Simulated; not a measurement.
Values are calculated unless marked as measured or tabulated.
The plutonium ion Pu23+, configuration [Xe] 4f14 5d3.

Code: a radial shooting solver on a logarithmic mesh with Libxc functionals. Model: scalar-relativistic Kohn-Sham, PBE, spin-polarised, spherical densities, finite nucleus; open shells are filled with parallel spins first (spin-orbit coupling, left out, can overturn this in heavy ions); Fermi nuclear charge, rms radius 5.8948 fm.

Energy parts (eV):
total: -798777.66
kinetic: 947563.61
electron-nucleus: -1989717.78
Hartree: 256137.44
exchange-correlation: -12760.93

Orbitals (lengths in bohr, moments of r in powers of bohr; r(90%) holds 90 % of the orbital's charge):
| orbital | occ. | eigenvalue (eV) | r(90%) |
|---|---|---|---|
| 1s up | 1 | -122732.7 | 0.0245 |
| 1s down | 1 | -122732.7 | 0.0245 |
| 2s up | 1 | -23591.89 | 0.0868 |
| 2s down | 1 | -23591.01 | 0.0868 |
| 2p up | 3 | -19563.14 | 0.0851 |
| 2p down | 3 | -19562.37 | 0.0851 |
| 3s up | 1 | -6404.802 | 0.210 |
| 3s down | 1 | -6404.421 | 0.210 |
| 3p up | 3 | -5291.193 | 0.221 |
| 3p down | 3 | -5290.776 | 0.221 |
| 3d up | 5 | -4354.930 | 0.208 |
| 3d down | 5 | -4354.257 | 0.208 |
| 4s up | 1 | -2046.261 | 0.440 |
| 4s down | 1 | -2045.460 | 0.440 |
| 4p up | 3 | -1680.815 | 0.479 |
| 4p down | 3 | -1680.060 | 0.479 |
| 4d up | 5 | -1323.875 | 0.507 |
| 4d down | 5 | -1322.964 | 0.506 |
| 4f up | 7 | -950.7455 | 0.515 |
| 4f down | 7 | -949.7603 | 0.514 |
| 5s up | 1 | -842.8619 | 0.859 |
| 5s down | 1 | -838.4719 | 0.858 |
| 5p up | 3 | -718.9751 | 0.946 |
| 5p down | 3 | -713.9571 | 0.946 |
| 5d up | 3 | -587.4901 | 1.05 |
| 5d down | 0 | -582.2821 | 1.05 |
| 6s up | 0 | -456.2426 | 1.48 |
| 6s down | 0 | -453.1576 | 1.48 |
| 6p up | 0 | -403.5714 | 1.61 |
| 6p down | 0 | -400.8303 | 1.61 |

The highest occupied level is 5d up at -587.49 eV. Summed over all electrons, <r^2> = 10.31 bohr^2, which gives a Langevin (diamagnetic) susceptibility term of -8.16 x 10^-6 cm^3/mol. The spin density at the nucleus is -91.81 e/bohr^3 (1s -2.22, 2s -21.18, 3s 2.00, 4s 18.31, 5s -88.72). The electron density at the nucleus is 8.025e+06 e/bohr^3 (large components only). Spin moment in Bohr magnetons: 3. The density falls to 0.001 e/bohr^3 at r = 1.65 bohr.

The calculation behind this needed 0.26 s of wall time on one thread (processor not recorded).
